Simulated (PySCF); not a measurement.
# Vertical ionisation energy: calculation against experiment

Energies: ωB97X-D3(BJ)/ma-def2-TZVP (PySCF, density fitting, integration grid level 2) on PBE0-D3(BJ)/def2-SVP structures. The prefix ma- adds one diffuse s and one diffuse p function on all atoms but H.

| molecule | computed / eV | measured / eV | difference |
| --- | --- | --- | --- |
| hydroxymethyl, `[CH2]O` (CH3O•, doublet) | 8.13 | 8.14 | -0.01 |
| hydroquinone, `Oc1ccc(O)cc1` (C6H6O2) | 7.95 | 8.44 | -0.49 |
| `C=CCBr` (C3H5Br) | 10.10 | 10.04 | 0.06 |
| allene, `C=C=C` (C3H4) | 10.13 | 10.04 | 0.09 |
| 1,3-butadiyne, `C#CC#C` (C4H2) | 10.03 | 10.30 | -0.27 |
| 1,2-dichloroethane, `ClCCCl` (C2H4Cl2) | 11.40 | 11.39 | 0.01 |
| hexafluoroethane, `FC(F)(F)C(F)(F)F` (C2F6) | 14.17 | 14.50 | -0.33 |
| tetrafluoromethane, `FC(F)(F)F` (CF4) | 15.90 | 16.25 | -0.35 |

Measured values: NIST Chemistry WebBook, evaluated or the median of agreeing entries (photoelectron band maxima). Mean signed difference -0.16 eV, mean absolute 0.20 eV, over these rows.

hydroquinone: the gap is larger than usual, and may come from another state, site, conformer or species, from an onset or band maximum that doesn't mark the energy named, from the functional or basis, or from an outlying measurement.

Q: What do calculation and experiment give for `ClC(Cl)Cl` (CHCl3)?

A: Computed 11.63 eV, measured 11.49 eV.

Timing: 9 timed runs behind this (inputs of 5 to 14 atoms) needed 34 s to 24 min of wall time each (median 4 min), on one thread of various Arm Neoverse and Intel Xeon processors. The hosts were shared with other jobs, which can slow a run.
